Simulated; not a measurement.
Species: neutral francium. Configuration: [Hg] 6p4 7s1 7p2 (not the ground configuration).

Calculated with a radial shooting solver on a logarithmic mesh with Libxc functionals: Dirac Kohn-Sham, exchange-only B88, spin-unpolarised, spherical densities, finite nucleus; open shells are shared between the two j in proportion to 2j + 1; Fermi nuclear charge, rms radius 5.6951 fm.

Energy parts (hartree):
total: -24313.7746
kinetic: 28951.0204
electron-nucleus: -62021.2988
Hartree: 9185.3491
exchange: -428.8453

Orbitals (lengths in bohr, moments of r in powers of bohr):
\begin{tabular}{lrrrrrr}
orbital & occ. & eigenvalue (hartree) & <r^2> & <r^4> & <r> & small-component weight \\ \hline
1s1/2 & 2 & -3716.064 & 0.0003058 & 2.627e-07 & 0.01480 & 1.12e-01 \\
2s1/2 & 2 & -679.4809 & 0.004546 & 0.00003664 & 0.06149 & 2.61e-02 \\
2p1/2 & 2 & -654.4708 & 0.003164 & 0.00002126 & 0.05011 & 2.62e-02 \\
2p3/2 & 4 & -547.5474 & 0.004337 & 0.00003693 & 0.05966 & 2.26e-02 \\
3s1/2 & 2 & -167.8313 & 0.02940 & 0.001311 & 0.1599 & 8.87e-03 \\
3p1/2 & 2 & -156.3781 & 0.02654 & 0.001122 & 0.1506 & 8.83e-03 \\
3p3/2 & 4 & -132.1178 & 0.03276 & 0.001680 & 0.1679 & 7.78e-03 \\
3d3/2 & 4 & -113.4320 & 0.02477 & 0.001081 & 0.1453 & 7.67e-03 \\
3d5/2 & 6 & -108.3754 & 0.02644 & 0.001217 & 0.1505 & 7.40e-03 \\
4s1/2 & 2 & -40.84432 & 0.1385 & 0.02758 & 0.3501 & 3.14e-03 \\
4p1/2 & 2 & -35.75803 & 0.1392 & 0.02852 & 0.3495 & 3.04e-03 \\
4p3/2 & 4 & -29.61980 & 0.1684 & 0.04157 & 0.3850 & 2.64e-03 \\
4d3/2 & 4 & -21.36645 & 0.1710 & 0.04556 & 0.3850 & 2.43e-03 \\
4d5/2 & 6 & -20.22428 & 0.1807 & 0.05076 & 0.3960 & 2.33e-03 \\
4f5/2 & 6 & -9.43366 & 0.1839 & 0.06264 & 0.3944 & 1.98e-03 \\
4f7/2 & 8 & -9.15357 & 0.1891 & 0.06618 & 0.4001 & 1.94e-03 \\
5s1/2 & 2 & -8.44931 & 0.6302 & 0.5624 & 0.7506 & 9.33e-04 \\
5p1/2 & 2 & -6.57798 & 0.6997 & 0.7080 & 0.7889 & 8.44e-04 \\
5p3/2 & 4 & -5.26036 & 0.8536 & 1.056 & 0.8715 & 7.11e-04 \\
5d3/2 & 4 & -2.55287 & 1.173 & 2.142 & 1.014 & 5.26e-04 \\
5d5/2 & 6 & -2.36943 & 1.249 & 2.434 & 1.046 & 4.97e-04 \\
6s1/2 & 2 & -1.33738 & 3.318 & 15.90 & 1.723 & 2.04e-04 \\
6p1/2 & 1.33333 & -0.84627 & 4.311 & 27.73 & 1.958 & 1.57e-04 \\
6p3/2 & 2.66667 & -0.65242 & 5.423 & 44.19 & 2.195 & 1.26e-04 \\
7s1/2 & 1 & -0.17138 & 21.57 & 692.5 & 4.384 & 3.32e-05 \\
7p1/2 & 0.666667 & -0.08070 & 34.83 & 1890 & 5.547 & 2.02e-05 \\
7p3/2 & 1.33333 & -0.06014 & 44.45 & 3108 & 6.260 & 1.60e-05 \\
\end{tabular}

The highest occupied level is 7p3/2 at -1.636 eV. The electron density at the nucleus is 4.088e+06 e/bohr^3. The density falls to 0.001 e/bohr^3 at r = 6.18 bohr. Summed over all electrons, <r^2> = 155.3 bohr^2, which gives a Langevin (diamagnetic) susceptibility term of -123 x 10^-6 cm^3/mol.

The calculation behind this needed 0.19 s of wall time on one thread (processor not recorded).
